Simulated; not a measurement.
Reactions of C₃H₆SSi, SMILES `CC#CS[SiH3]`.

Isolated molecules relaxed with PBE0-D4/def2-TZVP; ΔE leaves out vibrations. CCSD(T)/CBS is the MP2 limit (def2-TZVPP, def2-QZVPP) plus CCSD(T) − MP2 in def2-TZVPP, frozen cores. This one scheme is used for every species. Elements past krypton have def2 core potentials. For As, Cd, Ge, Se outer-core shells are correlated without core-valence functions, which leaves a few kJ/mol of doubt a bond. Scalar relativity is left out up to krypton. Each species was taken in one conformer, which may not be the lowest.

(1) Order these by ΔE at CCSD(T)/CBS, lowest first. (Estimate.)
A. `CC#CS[SiH3]` + `O[SiH](F)[SeH]` → `F[SiH]([SeH])O[SiH3]` + `CC#CS`
B. `CC#CS[SiH3]` + `[SiH3]C[AsH2]` → `C[SiH2]C[AsH2]` + `C#CS[SiH3]`
C. `CC#CS[SiH3]` + `[SiH3][SiH2][SiH2][SiH2][GeH3]` → `[SiH3][SiH2][SiH2][SiH2][GeH2][SiH3]` + `CC#CS`
D. `CC#CS[SiH3]` + `SBCl` → `CC#CB(S)Cl` + `[SiH3]S`
E. `CC#CS[SiH3]` + `[NH2][AlH2]` → `[AlH2][NH][SiH3]` + `CC#CS`
F. `CC#CS[SiH3]` + `[OH][Cd][F]` → `C[O][Cd][F]` + `C#CS[SiH3]`
G. `CC#CS[SiH3]` + `OB(O)O` → `OB(O)O[SiH3]` + `CC#CS`
H. `CC#CS[SiH3]` + `OC=S` → `CC#COC=S` + `[SiH3]S`

Largest T1 diagnostic: 0.018, for `OC=S`.

## Answers

(1) D (-88.0 kJ/mol), A (-41.4 kJ/mol), G (-29.0 kJ/mol), B (-18.9 kJ/mol), E (+7.6 kJ/mol), C (+33.3 kJ/mol), H (+77.1 kJ/mol), F (+89.3 kJ/mol).

Wall times of runs on species here (4 to 20 atoms): PBE0-D4/def2-TZVPP single point (20 runs), 1.3 to 7 s each on 2 to 4 threads, plus one NVIDIA H100 GPU for 2 of the runs; PBE0-D4/def2-TZVP vibrational analysis (13 runs), 22 s to 3.5 min each on 2 to 4 threads. They ran on various AMD EPYC, Arm Neoverse and Intel Xeon processors (where recorded). Some hosts and some GPUs were shared with other jobs. The program was a development build.
